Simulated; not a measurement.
Species: neutral meitnerium. Configuration: [Rn] 5f14 6d(3/2: 3, 5/2: 3) 7s2 7p(1/2: 1, 3/2: 0) (a chosen configuration; the ground configuration is not known). Method: Dirac Kohn-Sham, BLYP, spin-unpolarised, spherical densities, finite nucleus; Fermi nuclear charge, rms radius 6.02 fm (estimated from 0.836 A^(1/3) + 0.57 fm); computed with a radial shooting solver on a logarithmic mesh with Libxc functionals.

X-ray form factor f0, the Fourier transform of the density (f0(0) = 109):

sin(theta)/lambda (1/angstrom),f0 (electrons)
0.05,107.449
0.1,103.517
0.15,98.500
0.2,93.271
0.25,88.201
0.3,83.400
0.4,74.658
0.5,67.061
0.6,60.574
0.8,50.487
1,43.256
1.25,36.706
1.5,31.695
2,23.865

The calculation behind this took 0.37 s of wall time on one thread (processor not recorded).
